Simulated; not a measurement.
`F[SiH](F)[NH][GeH3]` + `BBCC` → `CC[BH][GeH3]` + `BN[SiH](F)F`  (redistribution)

Isolated molecules relaxed with PBE0-D4/def2-TZVP; ΔE leaves out vibrations. CBS: MP2 limit from def2 TZ/QZ plus the TZ coupled-cluster correction, frozen cores. Functionals use def2-TZVPP. B3LYP here is the variant with VWN-RPA as its local correlation; programs differ in this. For Ge outer-core shells are correlated without core-valence functions, which leaves a few kJ/mol of doubt a bond. Scalar relativity is left out up to krypton. One conformer a species, not always the lowest.

Question: Is it downhill or uphill in electronic energy at CCSD(T)/CBS, and by how much? (Estimate.)

Answer: the program gave: Downhill: ΔE = -127.6 kJ/mol.

Question: What do these levels give: r2SCAN-D4, B3LYP-D4, B3LYP, HF/def2-TZVPP, SCS-MP2/def2-QZVPP, CCSD/CBS(def2)? (Best estimate.)

Answer: The calculation gave: r2SCAN-D4 -123.5, B3LYP-D4 -123.7, B3LYP -123.3, HF/def2-TZVPP -110.8, SCS-MP2/def2-QZVPP -122.9, CCSD/CBS(def2) -125.0 kJ/mol.

Largest T1 diagnostic among the species: 0.012.

In def2-TZVPP, CCSD(T) changes the Hartree–Fock value by −16.0 kJ/mol (the triples alone add −2.7 kJ/mol) and MP2 changes it by −17.2 kJ/mol.

Wall-clock times of runs on species here (9 to 13 atoms): PBE0-D4/def2-TZVPP single point (4 runs), 2.3 to 3.5 s each; CCSD(T)/def2-TZVPP single point (4 runs), 65 s to 4.3 min each. They ran on 2 to 4 threads of various Arm Neoverse and Intel Xeon processors. The hosts were shared with other jobs. The program was a development build.
